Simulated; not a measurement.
The numbers below are computed, except where a source is named.
Rn51+, 35 electrons, occupied as [Ar] 3d10 4s2 4p5.

Code: a radial shooting solver on a logarithmic mesh with Libxc functionals. Model: scalar-relativistic Kohn-Sham, exchange-only LDA, spin-polarised, spherical densities, point nucleus; open shells are filled with parallel spins first (spin-orbit coupling, left out, can overturn this in heavy ions).

Energy parts (eV):
part                   energy
total              -588111.87
kinetic             682360.98
electron-nucleus  -1373209.72
Hartree             110711.39
exchange             -7974.53

Orbitals (lengths in bohr, moments of r in powers of bohr; r(90%) holds 90 % of the orbital's charge):
orbital,occ.,eigenvalue (eV),<r^2>,r(90%)
1s up,1,-101310.3,0.0003151,0.0277
1s down,1,-101308.9,0.0003151,0.0277
2s up,1,-20671.32,0.004741,0.0984
2s down,1,-20670.45,0.004740,0.0984
2p up,3,-17944.31,0.004108,0.0946
2p down,3,-17943.15,0.004108,0.0946
3s up,1,-7009.081,0.02962,0.236
3s down,1,-7007.805,0.02961,0.236
3p up,3,-6232.760,0.03076,0.243
3p down,3,-6231.353,0.03075,0.243
3d up,5,-5516.909,0.02517,0.227
3d down,5,-5515.626,0.02516,0.226
4s up,1,-3332.282,0.1162,0.454
4s down,1,-3327.571,0.1162,0.454
4p up,3,-3042.604,0.1257,0.475
4p down,2,-3037.896,0.1257,0.475

The highest occupied level is 4p down at -3037.9 eV. Summed over all electrons, <r^2> = 1.391 bohr^2, which gives a Langevin (diamagnetic) susceptibility term of -1.1 x 10^-6 cm^3/mol. For comparison, the ionisation energy in NIST's Atomic Spectra Database is 3010 eV (theoretical). In exact Kohn-Sham theory the highest level is minus the ionisation energy, but local and semilocal functionals leave it too shallow, through self-interaction and a potential that decays too fast; potentials with the right tail come closer. Spin moment in Bohr magnetons: 1.

The run behind this took 0.19 s of wall time on one thread (processor not recorded).
